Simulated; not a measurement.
Reactions of `B[SiH](Cl)Br`.

Gas-phase electronic energies from the program, PBE0-D4/def2-TZVP geometries. CBS: MP2 limit from def2 TZ/QZ plus the TZ coupled-cluster correction, frozen cores. This one scheme is used for every species. For Br, Ge outer-core shells are correlated without core-valence functions, which leaves a few kJ/mol of doubt a bond. Scalar relativity is left out up to krypton. Each species was taken in one conformer, which may not be the lowest. Close contacts that the SMILES don't draw, and that count in the energies: Br···B 2.50 Å in `B[SiH](Cl)Br`; Br···B 2.40 Å in `B[SiH](Br)N=C`.

```
                                                                           reaction  CCSD(T)/CBS(def2) (kcal/mol)
`B[SiH](Cl)Br` + `[NH2][AlH][CH2][SiH3]` → `[BH2][AlH][CH2][SiH3]` + `N[SiH](Cl)Br`                             ?
                                        `B[SiH](Cl)Br` + H₂O → `O[SiH](Cl)Br` + BH₃                         -29.1
                    `B[SiH](Cl)Br` + `FC(F)[SiH3]` → `B[SiH]([SiH3])Cl` + `FC(F)Br`                             ?
           `B[SiH](Cl)Br` + `C[C](=N)[GeH3]` → `Cl[SiH2]Br` + `[BH2][GeH2][C](C)=N`                          -3.0
                                           `B[SiH](Cl)Br` + H₂ → `Cl[SiH2]Br` + BH₃                          -8.1
                                                  `B[SiH](Cl)Br` → `Cl[Si]Br` + BH₃                          30.7
                      `B[SiH](Cl)Br` + `C=N[SiH2]F` → `B[SiH](Br)N=C` + `F[SiH2]Cl`                          -1.7
             `B[SiH](Cl)Br` + trichlorosilane → `B[SiH2]Br` + silicon tetrachloride                           1.7
                                     `B[SiH](Cl)Br` + `C=N` → `B[SiH](Br)N=C` + HCl                             ?
                                 `B[SiH](Cl)Br` + `CBNC` → `BN(C)BC` + `Cl[SiH2]Br`                         -29.5
```

(1) Fill in the missing values. (Best estimate.)

Largest T1 diagnostic: 0.014, for `[BH2][GeH2][C](C)=N`.

Answers

(1) Computed: `B[SiH](Cl)Br` + `[NH2][AlH][CH2][SiH3]` → `[BH2][AlH][CH2][SiH3]` + `N[SiH](Cl)Br`: +10.9 kcal/mol; `B[SiH](Cl)Br` + `FC(F)[SiH3]` → `B[SiH]([SiH3])Cl` + `FC(F)Br`: +27.1 kcal/mol; `B[SiH](Cl)Br` + `C=N` → `B[SiH](Br)N=C` + HCl: +10.6 kcal/mol.

Wall-clock times of runs on species here (2 to 14 atoms): PBE0-D4/def2-TZVP relaxation (25 runs), 0.15 s to 1.9 min each on 2 to 4 threads, plus one NVIDIA H100 GPU for one of the runs; PBE0-D4/def2-TZVP vibrational analysis (22 runs), 0.15 s to 3.5 min each on 2 to 4 threads. They ran on various AMD EPYC and Arm Neoverse processors (where recorded). Some hosts and some GPUs were shared with other jobs. The program was a development build.
